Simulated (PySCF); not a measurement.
**Diatomics of C with the halogens**

PBE0 with double-zeta basis sets in PySCF, for the lowest determinant that a PBE0 search found; no spin–orbit coupling. De refers to high-spin ground-configuration atoms. A positive dipole means M(−)C(+).

```csv
M,basis,state (unpaired electrons),Re (Å),ωe (cm⁻¹),De (eV),μ (D)
F,def2-SVPD,doublet (π ↑),1.270,1341,5.85,-0.79
Cl,def2-SVPD,doublet (π ↑),1.659,883,4.27,-1.43
Br,def2-SVP,doublet (π ↑),1.816,753,3.69,-1.64
I,x2c-SVPall,doublet (π ↑),2.035,648,3.02,-1.87
At,def2-SVP,doublet (π ↑),2.148,592,2.63,-2.01
```

The shortest bond is that of CF (1.270 Å), the longest that of AtC (2.148 Å). CF is bound most strongly (5.85 eV) and AtC least (2.63 eV).

The rows differ in basis set, which adds steps of its own.

Relativity is treated differently too: F no relativity; Cl no relativity; Br no relativity; I spin-free X2C; At scalar-relativistic core potentials.

Down a group bonds as a rule get longer and wavenumbers fall, partly through the reduced mass; this series shows no clear exception.

Spin–orbit coupling is left out, which matters for elements this heavy, above all for dissociation energies. States were picked by a PBE0 search and need not be the measured ground states.
